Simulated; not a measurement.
The numbers below are computed, except where a source is named.
Task: All-electron atom: the fermium ion Fm3.5+ in [Rn] 5f9.5 7p1 (fractional occupations, a model configuration). Code: a radial shooting solver on a logarithmic mesh with Libxc functionals. Model: scalar-relativistic Kohn-Sham, PBEsol, spin-unpolarised, spherical densities, finite nucleus; Fermi nuclear charge, rms radius 5.89 fm (estimated from 0.836 A^(1/3) + 0.57 fm). Some entries of the table are withheld. Estimate them.

| orbital | occ. | eigenvalue (hartree) | <r^2> (bohr^2) | <1/r> (bohr^-1) |
|---|---|---|---|---|
| 1s | 2 | -5239.149 | 0.0002051 | 143.7 |
| 2s | 2 | -1013.918 | 0.003028 | 33.93 |
| 2p | 6 | -815.5899 | 0.002845 | 26.91 |
| 3s | 2 | -264.0047 | 0.01944 | 12.40 |
| 3p | 6 | -209.9808 | 0.02162 | 10.45 |
| 3d | 10 | -168.9510 | (1) | 9.592 |
| 4s | 2 | (2) | 0.08812 | 5.435 |
| 4p | 6 | -54.12628 | 0.1054 | 4.665 |
| 4d | 10 | -38.49866 | 0.1140 | 4.208 |
| 4f | 14 | -22.69239 | 0.1077 | 3.870 |
| 5s | 2 | -17.87114 | 0.3583 | 2.520 |
| 5p | 6 | (3) | 0.4622 | 2.142 |
| 5d | 10 | -6.83696 | 0.6188 | 1.805 |
| 6s | 2 | -3.85864 | 1.646 | 1.096 |
| 6p | 6 | -2.45543 | 2.479 | 0.8697 |
| 5f | 9.5 | -1.90438 | 1.210 | 1.298 |
| 7p | 1 | -0.87033 | 12.70 | 0.3719 |

Result: 
(1) 3d <r^2> (bohr^2): 0.01815
(2) 4s eigenvalue (hartree): -71.71561
(3) 5p eigenvalue (hartree): -12.21051

Time and hardware: the calculation behind this needed 0.14 s (wall time) on one thread (processor not recorded).
